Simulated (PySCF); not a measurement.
These compounds are isomers of formula C9H9N.

A. `InChI=1S/C9H9N/c1-2-5-8-6-3-4-7-9(8)10/h3-4,6-7H,10H2,1H3`
B. SMILES Nc1ccc2c(c1)C=CC2
C. 1-Methylindole
D. SMILES C=NC1=C[C@H]2C=C[C@@H]1C=C2

Spectrum 1. 13C{1H} NMR (computed): δ 154.2 (C), 140.1 (CH), 134.6 (CH), 121.4 (CH), 116.2 (CH), 109.9 (C), 99.5 (C), 83.6 (C), 5.9 (CH3).

Spectrum 2. 13C{1H} NMR (computed): δ 140.2 (C), 134.7 (C), 132.5 (CH), 126.3 (CH), 126.2 (CH), 124.8 (CH), 112.5 (CH), 106.5 (CH), 34.5 (CH3).

Spectrum 3. 13C{1H} NMR (computed): δ 177.3 (C), 151.0 (CH), 149.3 (CH), 147.1 (CH2), 122.9 (CH), 58.2 (CH), 51.5 (CH).

Spectrum 4. 13C{1H} NMR (computed): δ 151.8 (C), 151.3 (C), 143.2 (CH), 139.6 (CH), 137.6 (C), 129.8 (CH), 113.7 (CH), 109.6 (CH), 42.2 (CH2).

A single conformation, in vacuum, non-relativistic Hamiltonian, averaged over atoms made equivalent by symmetry, fast rotation or ring inversion. GIAO PBE0/pcSseg-1 shieldings; structure optimised with GFN2-xTB; PySCF.

Chemical shifts δ = σref − σ; TMS for 13C, all at this level. Shifts are as computed. Against solution values, carbons near 30 ppm lie about +3 ppm off and those near 130 ppm about +5 ppm. Of 1211 compounds with measured shifts, 218 miss one by over three times the rms of a fit or turn the order of signals round; such compounds aren't used in these exercises.

Which spectrum belongs to which compound?

## Answers

1–A, 2–C, 3–D, 4–B.

- Spectrum 1 (A): 9 13C signals; δC 154.2 is an aromatic carbon bearing nitrogen; δC 134.6 is an aromatic CH.
- Spectrum 2 (C): 9 13C signals; δC 126.3 is an aromatic CH; δC 126.2 is an aromatic CH.
- Spectrum 3 (D): 7 13C signals; δC 151.0 is an alkene CH; δC 149.3 is an alkene CH.
- Spectrum 4 (B): 9 13C signals; δC 151.3 is an aromatic carbon bearing nitrogen; δC 143.2 is an alkene CH.

Cost: 4 timed runs behind this (PBE0/pcSseg-1 NMR shielding; inputs of 19 atoms) needed 34 to 51 s of wall time each, on one thread of Arm Neoverse V1 (where recorded). Some hosts were shared with other jobs.
